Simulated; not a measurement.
Stepwise reaction of `CC[N](C)[Zr]([Cl])([Cl])[N](C)CC` with water, as a gas-phase model of exchange steps in deposition or etching. ΔE in kJ/mol.

Program: an electronic-structure code. Geometries: PBE0-D4/def2-TZVP. ΔE: electronic, gas phase. CBS: MP2 limit from def2 TZ/QZ plus the TZ coupled-cluster correction, frozen cores. This one scheme is used for every species. DFT in def2-TZVPP. B3LYP here is the variant with VWN-RPA as its local correlation; programs differ in this. Elements past krypton have def2 core potentials. For Zr outer-core shells are correlated without core-valence functions, which leaves a few kJ/mol of doubt a bond. Each species was taken in one conformer, which may not be the lowest. Close contacts that the SMILES don't draw, and that count in the energies: H···Zr 2.66 Å in `CC[N](C)[Zr]([Cl])([Cl])[N](C)CC`; H···Zr 2.73 Å in `CC[N](C)[Zr]([OH])([Cl])[Cl]`.

| step | reaction | PBE-D4 | B3LYP-D4 | ωB97M-V | CCSD(T)/CBS |
| --- | --- | --- | --- | --- | --- |
| 2 | `CC[N](C)[Zr]([OH])([Cl])[Cl]` + H₂O → `[OH][Zr]([OH])([Cl])[Cl]` + `CCNC` | -46.0 | -50.5 | -56.5 | -43.2 |

Question: Give the row of step 1, `CC[N](C)[Zr]([Cl])([Cl])[N](C)CC` + H₂O → `CC[N](C)[Zr]([OH])([Cl])[Cl]` + `CCNC`. (An estimate is asked.)

Answer: The calculation gave: 
```json
{"step": "1", "reaction": "`CC[N](C)[Zr]([Cl])([Cl])[N](C)CC` + H₂O → `CC[N](C)[Zr]([OH])([Cl])[Cl]` + `CCNC`", "PBE-D4": "-52.2", "B3LYP-D4": "-57.8", "ωB97M-V": "-62.6", "CCSD(T)/CBS": "-49.1"}
```

Question: By hand: ΔE of the 2 steps together at CCSD(T)/CBS.

Answer: (-49.1) + (-43.2) = -92.3 kJ/mol, or -46.2 kJ/mol a step.

In ΔE each step is higher than the one before. All are downhill at CCSD(T)/CBS. PBE-D4 differs from CCSD(T)/CBS by -3.1 to -2.8 kJ/mol a step. Isolated molecules leave out the surface, adducts and barriers. Largest T1 diagnostic: 0.016.

Wall-clock times of runs on species here (3 to 27 atoms): PBE0-D4/def2-TZVPP single point (5 runs), 0.2 to 4.4 s each on 2 to 11 threads, plus one NVIDIA H100 GPU for 2 of the runs; PBE0-D4/def2-TZVP vibrational analysis (3 runs), 0.8 s to 2 min each on 2 to 4 threads. They ran on AMD EPYC 7R13 or Arm Neoverse V2 (where recorded). Some hosts and some GPUs were shared, so the times are rough. The program was a development build.
